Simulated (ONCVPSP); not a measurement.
**Pseudopotential generation for Ti (Z = 22): ONCV, PBE, fully relativistic.**

ONCVPSP 4.0.1 input, shortened (lines: element, Z, core and valence counts, functional; n l f; lmax; l rc ep ncon nbas qcut; lloc lpopt rc5 dvloc0; l nproj debl; icmod fcfact rcfact), PBE, fully relativistic:

```
  Ti 22.00    3    5        4      upf
    1    0    2.00
    2    0    2.00
    2    1    6.00
    3    0    2.00
    3    1    6.00
    3    2    2.00
    4    0    1.00
    4    1    1.00
    2
    0    1.30    0.00    4    7   10.50
    1    1.60    0.00    3    6    8.00
    2    1.70    0.00    4    8    7.40
    4    5    1.10    0.00
    0    2    0.90
    1    2    0.90
    2    1    3.60
    0    0.00    0.00
```

Open shells are filled in proportion to 2j + 1.

Results:

```
Cutoffs needed      : 34 Ha and 52 Ha (the cutoffs (Ha) at which the residual kinetic energy of the hardest occupied pseudo-wave falls to 1 and 0.1 mHa per electron)
Ghost test          : no bound ghost flagged; no localised positive-energy state flagged
Configuration tests : 1 of 4 tests not solved or not reliable
```

Generation and tests took about 3.5 s on one core of a shared server CPU.
